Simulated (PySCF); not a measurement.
Level of theory: PBE-D3(BJ)/def2-TZVP // B3LYP-D3(BJ)/def2-TZVP (PySCF). Gas-phase values, no solvent. 

Reference species (SMILES): `B[S+]` (charge +1, multiplicity 3).

```
Item                               Value
-----------------------------  ---------
highest occupied spin orbital  -14.82 eV
```

With another species in its place (also charge +1, multiplicity 3): the highest occupied spin orbital falls by 2.47 eV.

Q: What was changed between the two runs? The new species is one of these.
A. `O=C[O+]`
B. `[SiH3][S+]`
C. `C=C[O+]`
D. `N#C[O+]`

A: A, `O=C[O+]`
